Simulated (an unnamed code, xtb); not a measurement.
**Relative energy of two structures of C3H4O3Sn**

Structure a: `[OH][Sn-]1[O]C=CC=[O+]1`, a singlet. Structure b: a singlet given by its coordinates. Both are isolated molecules in the gas phase, relaxed with PBE0-D4/def2-SVP; the shapes shown needn't be the lowest conformers.

a (Å):

```xyz
11

C     0.4032    1.0580    0.9589
C     0.4865    1.2360   -0.4250
C    -0.2859    0.5299   -1.3518
O     0.2181   -2.4500    0.4972
O    -0.3214    0.2416    1.5928
O    -1.1314   -0.3790   -1.1231
Sn   -1.4883   -1.4301    0.7731
H     0.1433   -3.3815    0.7325
H     1.0330    1.7180    1.5869
H     1.1697    1.9971   -0.8027
H    -0.1613    0.8028   -2.4179
```

b (Å):

```xyz
11

C     0.3793   -1.5879    1.1242
C     0.8751   -1.3013   -1.1649
C    -0.2129   -1.8526   -0.3130
O     1.1816   -0.4569    1.2331
O     2.0283   -1.8430   -1.0936
O     0.7780   -0.1000   -1.5592
Sn    2.5544    0.1550   -0.1389
H     0.9482   -2.4961    1.3991
H    -0.4668   -1.4995    1.8287
H    -1.1437   -1.2981   -0.4854
H    -0.3702   -2.9321   -0.4441
```

Close contacts (Å): C1–C3 1.58, C1–O4 1.39, C2–C3 1.49, C2–O5 1.28, C2–O6 1.27, C2–Sn7 2.45, O4–Sn7 2.03, O5–Sn7 2.28, O6–Sn7 2.29, C1–H8 1.11, C1–H9 1.10, C3–H10 1.10, C3–H11 1.10.

**Question.** Estimate which is lower in electronic energy at CCSD(T)/def2-SVP + ΔMP2/def2-TZVPP, and by roughly how much.

**Answer.** The CCSD(T)/def2-SVP + ΔMP2/def2-TZVPP calculation puts structure a lower, by 2.1 kcal/mol.

How the difference moves with the method:

| level | geometry | E(b) − E(a) (kcal/mol) | departure from the last row (kcal/mol) | job, with rough time for the two |
| --- | --- | --- | --- | --- |
| PBE0-D4/def2-SVP | PBE0-D4/def2-SVP | +0.8 | −1.4 | optimisation, 2.1 min |
| HF/def2-SVP | PBE0-D4/def2-SVP | +7.4 | +5.3 | part of the CCSD(T) run |
| MP2/def2-SVP | PBE0-D4/def2-SVP | +1.1 | −1.0 | part of the CCSD(T) run |
| CCSD(T)/def2-SVP | PBE0-D4/def2-SVP | +1.2 | −0.9 | single point |
| CCSD(T)/def2-SVP + ΔMP2/def2-TZVPP | PBE0-D4/def2-SVP | +2.1 |  | single point, 3.9 min |

The levels shown agree on the order. The largest departure from CCSD(T)/def2-SVP + ΔMP2/def2-TZVPP is that of HF/def2-SVP, 5.3 kcal/mol. No reliable frequencies are at hand for b, so it isn't confirmed as a minimum. Levels run at GFN2-xTB geometries aren't shown. The last row adds to CCSD(T) the change of the MP2 difference between the two basis sets, here +0.9 kcal/mol.

The correlated steps freeze 10 core orbitals; the filled d shell of Sn is correlated, in a basis made for valence electrons. Atoms past krypton carry core potentials in the def2 sets and no spin–orbit term is included. Run with the unnamed code, xtb 6.7.1; the last row on 2 threads of Arm Neoverse N1 on a shared host.

Wall-clock times with 11 atoms in the input: unnamed code (10 runs), 1.3 to 96 s each. They ran on 2 threads of Arm Neoverse N1. Each time covers all that its run computed. The machines were shared, so the times are rough. The unnamed code was a development build.
